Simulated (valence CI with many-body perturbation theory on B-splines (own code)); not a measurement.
## Which ion has this spectrum?

A relativistic CI+MBPT calculation for an atom or ion with 65 electrons gives these levels (cm⁻¹):

```csv
J,Parity,E,g
3/2,odd,0,1.35
3/2,even,1126900,0.79
3/2,odd,1173700,1.46
5/2,odd,1205521,1.20
1/2,odd,1247863,0.66
5/2,even,1381547,1.20
5/2,even,1912335,1.47
1/2,even,2003491,2.05
3/2,even,2011077,1.19
```

The energies are calculated, and their last digits are not significant.

Task: Which is it?
A. Lr38+
B. Db40+
C. Sg41+
D. Fm35+

Result: A. Lr38+, ground level (5s^2 5p1/2^2 5p3/2) J=3/2.

Run time: the run behind this needed 2.3 min of wall time on one thread of Arm Neoverse V2. The host was shared with other jobs.
